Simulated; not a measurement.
```xyz
11

C     1.4623   -0.3219    1.4553
O     0.1970    0.2732    1.1920
B    -0.3603    0.1921   -0.0058
O     0.1317   -0.4433   -1.1765
C    -1.0776    0.0065   -1.7985
C    -1.6498    0.6375   -0.7787
F    -2.7932    1.2876   -0.6587
H     2.1481    0.4602    1.7825
H     1.3393   -1.0490    2.2586
H     1.8629   -0.8163    0.5689
H    -1.2604   -0.2265   -2.8391
```

Total charge 0; spin multiplicity 1.

Task: List the PBE/def2-TZVPP orbital energies in eV. (Best estimate.)

Result: The calculation gave: Occupied: -660.59, -511.40, -510.56, -270.71, -270.61, -270.59, -178.51, -30.87, -26.73, -26.18, -18.55, -17.78, -14.99, -13.91, -13.25, -12.33, -11.77, -11.28, -11.20, -10.46, -9.72, -9.11, -8.27, -7.94, -7.61, -5.32. Lowest empty: -1.82, 0.33, 0.51, 1.28, 1.62, 1.63, 1.84, 2.38.
